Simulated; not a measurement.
Harmonic frequencies (cm⁻¹) at PBE0-D4/def2-TZVP from the program: 233, 522, 623, 646, 701, 855, 930, 1572, 1902, 1960, 3543, 3643.

Question: Which molecule is it?
A. `[CH3][Zn][SiH2]Cl`
B. `[NH2][SbH2]`
C. `[Cl][Al]1[CH]=[CH]1`
D. `N=C([SiH3])Cl`

Answer: B.

Wall-clock times of runs on species here: PBE0-D4/def2-TZVP vibrational analysis (4 runs), 32 s to 4.1 min each. They ran on 2 to 4 threads of various AMD EPYC, Arm Neoverse and Intel Xeon processors. Shared hosts; development build.
